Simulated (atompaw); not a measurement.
**Scattering properties, PAW (atompaw) potential for scandium**

atompaw 4.2.0.5 input, output lines left out:

```
Sc 21
GGA-PBE scalarrelativistic loggrid 1500 logderivrange -2 5 176
4 4 3 0 0 0
4 0 1
4 1 1
3 2 1
0 0 0
c
c
c
v
c
c
v
v
2
3.00 2.25 2.05 1.75
y
0.05
n
y
1.75
n
y
0.36
n
custom polynom2 7 10 vanderbiltortho besselshape
3 0 troulliermartins
3.00
3.00
3.00
3.00
3.00
3.00
```

The phase is arctan(r·u′/u) with u = r·R(r), unwrapped; energies in Ry, scanned from -2 to 5 Ry. A pole is an energy at which the radial function vanishes at the test radius. The pseudo phase is shifted by a multiple of π to meet the all-electron one at the reference energy, and phase errors are pseudo minus all-electron; the curves can meet again beyond the range given. Levels narrower than the energy grid can be missing from the lists of poles.

Task: For each channel, where are the poles, and over which energies does the pseudopotential scatter like the atom?

Result:

```tsv
channel	radius (bohr)	reference energy (Ry)	poles, all-electron	poles, pseudo	unbroken range about the reference energy with phases within 0.05 rad	phase error 1 Ry above the reference energy (rad)
s	3.01	-0.36	1.37	-1.50, 1.37	-1.4 to 3.3	+0.000
p	3.01	-0.15	2.13	2.12, 2.87	below 2.6	-0.004
d	3.01	-0.32	-0.12, 3.35	-0.12, 4.33	below 1.1	+0.002
```

Note: ghost state, extra bound levels that the all-electron valence spectrum of the same l lacks: s at -20.3 eV. A true bound ghost makes a file unfit for plane-wave use.

Phases in the d channel:

```
E (Ry)  all-electron  pseudo
 -2.00         1.331   1.334
 -1.52         1.290   1.293
 -1.04         1.210   1.213
 -0.56         0.840   0.843
 -0.08        -1.618  -1.617
  0.40        -1.885  -1.885
  0.88        -2.190  -2.181
  1.36        -3.223  -3.087
  1.84        -4.244  -4.128
  2.32        -4.518  -4.439
  2.80        -4.633  -4.562
  3.28        -4.704  -4.630
  3.76        -4.759  -4.674
  4.24        -4.815  -4.707
  4.72        -4.886  -4.735
```

Time and hardware: the atompaw run behind this took 8.3 s of wall time on one thread (processor not recorded).
